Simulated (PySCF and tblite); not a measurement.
Results of a calculation; reference values are marked as such.
C4H4BrCl2F, numbered as in [F:1][C@@H:2]1[CH2:3][C@@H:4]1[C:5]([Cl:6])([Cl:7])[Br:8].

Search: ETKDG, MMFF94s, GFN2-xTB, 90 starts; geometries at GFN2-xTB. Free energies are PBE0-D3(BJ)/def2-SVP (IEF-PCM, benzene) single points with GFN2-xTB rigid-rotor and vibrational terms (modes under about 100 cm⁻¹ blended into free rotors). Symmetry numbers and mirror images are counted. Conformers within 2.5 kcal/mol (GFN2-xTB free energy) were kept, 4 at most. GIAO shieldings: KT3/pcSseg-1 (IEF-PCM, benzene). Shifts are against TMS (¹H), TMS (¹³C) at the same level. (PySCF 2.14, tblite 0.8.)

Torsions listed: C2–C4–C5–Br8.

| conformer | shape | symmetry | E(GFN2) kcal/mol | E(DFT) kcal/mol |
| --- | --- | --- | --- | --- |
| 1 | 165° | C1 | 0.00 | 0.00 |
| 2 | -81° | C1 | 0.42 | 0.12 |
| 3 | 47° | C1 | 0.79 | 0.93 |

How much do the weights at 298.15 K and the averaged shift of C2 depend on how the conformers are weighted?


```csv
weighting,1 (%),2 (%),3 (%),δ (ppm),rms dipole (D)
"DFT energy with thermal terms, symmetry and mirror images (full scheme)",51,41,9,78.5,3.01
DFT energy with symmetry and mirror images,49,41,10,78.4,3.01
bare DFT energy,49,41,10,78.4,3.01
GFN2-xTB energy with symmetry and mirror images,57,28,15,78.5,3.00
GFN2-xTB free energy,59,28,13,78.5,3.00
leading conformer alone,100,0,0,79.1,2.98
equal weights,33,33,33,78.0,3.02
"full scheme, search stopped after three starts",55,45,0,78.7,3.00
```

The largest departure from the full scheme, 0.6 ppm, comes with: leading conformer alone.

Spin–orbit effects of the heavy atoms on shieldings are missing.

Cost: the run behind this (12 atoms in its input) took 63 s of wall time on one thread of AMD EPYC 9R45. The host was shared with other jobs, which can slow a run.
